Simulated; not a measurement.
Lr74+, configuration [Ar] 3d10 4s1.

All-electron calculation, scalar-relativistic Kohn-Sham, PBE, spin-unpolarised, spherical densities, point nucleus. Program: a radial shooting solver on a logarithmic mesh with Libxc functionals.

Energy parts (eV):
part                       energy
total                  -875911.60
kinetic                1129826.23
electron-nucleus      -2114043.70
Hartree                 118533.02
exchange-correlation    -10227.14

Orbitals (lengths in bohr, moments of r in powers of bohr; r(max) is where P^2 peaks):
orbital  occ.  eigenvalue (eV)    r(max)
1s          2        -159619.3  0.006451
2s          2        -35361.52   0.03996
2p          6        -28990.65   0.03559
3s          2        -12775.07    0.1133
3p          6        -11022.01    0.1188
3d         10        -9848.126   0.09720
4s          1        -6386.765    0.2376
4p          0        -5724.577    0.2537
5s          0        -3826.176    0.4135

The highest occupied level is 4s at -6386.8 eV. The density falls to 0.001 e/bohr^3 at r = 0.58 bohr. For comparison, the ionisation energy in NIST's Atomic Spectra Database is 6390 eV (theoretical). In exact Kohn-Sham theory the highest level is minus the ionisation energy, but local and semilocal functionals leave it too shallow, through self-interaction and a potential that decays too fast; potentials with the right tail come closer.

Beside tabulated values, note that spin-unpolarised runs miss the spin-polarisation part of the exchange energy of open shells, and scalar-relativistic runs lack spin-orbit coupling.

Timing: the run behind this took 0.1 s of wall time on one thread (processor not recorded).
